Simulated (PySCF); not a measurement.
Isomers of C2H12OSSi4, mass 195.969 u with the commonest isotopes. Method used: PBE0/pcSseg-1 in PySCF (dipole) on a GFN2-xTB geometry, gas phase. One conformer each, none proved a minimum here; rigid rotors.

Task: Order these by radius of gyration √(Σ m r²/M), largest first.
A. `[CH3:1][C:2](=[O:3])[SiH2:4][Si@H:5]([SiH3:6])[S:7][SiH3:8]` with C1–C2–Si4–Si5 -162°, C2–Si4–Si5–Si6 -37°, Si4–Si5–S7–Si8 74°
B. `[SiH3:1]/[CH:2]=[C:3](/[SiH3:4])[O:5][SiH2:6][S:7][SiH3:8]` with C2–C3–O5–Si6 150°, C3–O5–Si6–S7 -58°, O5–Si6–S7–Si8 -169°
C. `[CH3:1][O:2][SiH2:3][Si@@:4]1([SiH3:5])[SiH2:6][CH2:7][S:8]1` with C1–O2–Si3–Si4 180°, O2–Si3–Si4–Si5 -46°, Si3–Si4–Si6–C7 113°, Si4–Si6–C7–S8 -7°, Si6–C7–S8–Si4 8°, Si3–Si4–S8–C7 -124°

Result: B (2.761 Å), A (2.600 Å), C (2.495 Å).

Task: Order these by dipole moment, smallest first.
A. `[SiH3:1]/[CH:2]=[C:3](/[SiH3:4])[O:5][SiH2:6][S:7][SiH3:8]` with C2–C3–O5–Si6 150°, C3–O5–Si6–S7 -58°, O5–Si6–S7–Si8 -169°
B. `[O:1]=[C:2]([SiH3:3])[SiH2:4][C@@H:5]([SiH3:6])[S:7][SiH3:8]` with O1–C2–Si4–C5 -27°, C2–Si4–C5–Si6 172°, Si4–C5–S7–Si8 115°
C. `[CH3:1][O:2][SiH2:3][Si@@:4]1([SiH3:5])[SiH2:6][CH2:7][S:8]1` with C1–O2–Si3–Si4 180°, O2–Si3–Si4–Si5 -46°, Si3–Si4–Si6–C7 113°, Si4–Si6–C7–S8 -7°, Si6–C7–S8–Si4 8°, Si3–Si4–S8–C7 -124°
D. `[CH3:1][C:2](=[O:3])[SiH2:4][Si@H:5]([SiH3:6])[S:7][SiH3:8]` with C1–C2–Si4–Si5 -162°, C2–Si4–Si5–Si6 -37°, Si4–Si5–S7–Si8 74°

Result: B (1.05 D), A (1.87 D), C (2.52 D), D (3.03 D).

Task: Order these by out-of-plane moment Σ m c² = (Ia + Ib − Ic)/2, smallest first.
A. `[CH3:1][C:2](=[O:3])[SiH2:4][Si@H:5]([SiH3:6])[S:7][SiH3:8]` with C1–C2–Si4–Si5 -162°, C2–Si4–Si5–Si6 -37°, Si4–Si5–S7–Si8 74°
B. `[CH3:1][O:2][SiH2:3][Si@@:4]1([SiH3:5])[SiH2:6][CH2:7][S:8]1` with C1–O2–Si3–Si4 180°, O2–Si3–Si4–Si5 -46°, Si3–Si4–Si6–C7 113°, Si4–Si6–C7–S8 -7°, Si6–C7–S8–Si4 8°, Si3–Si4–S8–C7 -124°
C. `[O:1]=[C:2]([SiH3:3])[SiH2:4][C@@H:5]([SiH3:6])[S:7][SiH3:8]` with O1–C2–Si4–C5 -27°, C2–Si4–C5–Si6 172°, Si4–C5–S7–Si8 115°
D. `[SiH3:1]/[CH:2]=[C:3](/[SiH3:4])[O:5][SiH2:6][S:7][SiH3:8]` with C2–C3–O5–Si6 150°, C3–O5–Si6–S7 -58°, O5–Si6–S7–Si8 -169°

Result: C (80.06 u·Å²), D (82.31 u·Å²), A (109.11 u·Å²), B (167.94 u·Å²).

| SMILES | point group | Ia (u·Å²) | Ib (u·Å²) | Ic (u·Å²) | κ | μa (D) | μb (D) | μc (D) |
| --- | --- | --- | --- | --- | --- | --- | --- | --- |
| [SiH3]/C=C(/[SiH3])O[SiH2]S[SiH3] | C1 | 416.23 | 1160.14 | 1411.75 | -0.82 | 1.31 | 1.02 | 0.87 |
| CC(=O)[SiH2][Si@H]([SiH3])S[SiH3] | C1 | 396.62 | 1036.78 | 1215.19 | -0.83 | 2.12 | 1.82 | 1.16 |
| CO[SiH2][Si@@]1([SiH3])[SiH2]CS1 | C1 | 447.04 | 940.45 | 1051.60 | -0.83 | 1.70 | 0.84 | 1.66 |
| O=C([SiH3])[SiH2][C@@H]([SiH3])S[SiH3] | C1 | 470.52 | 946.65 | 1257.06 | -0.61 | 0.75 | 0.69 | 0.27 |

Cost: 4 timed runs behind this (PBE0/pcSseg-1 NMR shielding; inputs of 20 atoms) needed 62 s to 2.1 min of wall time each, on one thread of various Arm Neoverse processors. The hosts were shared with other jobs.
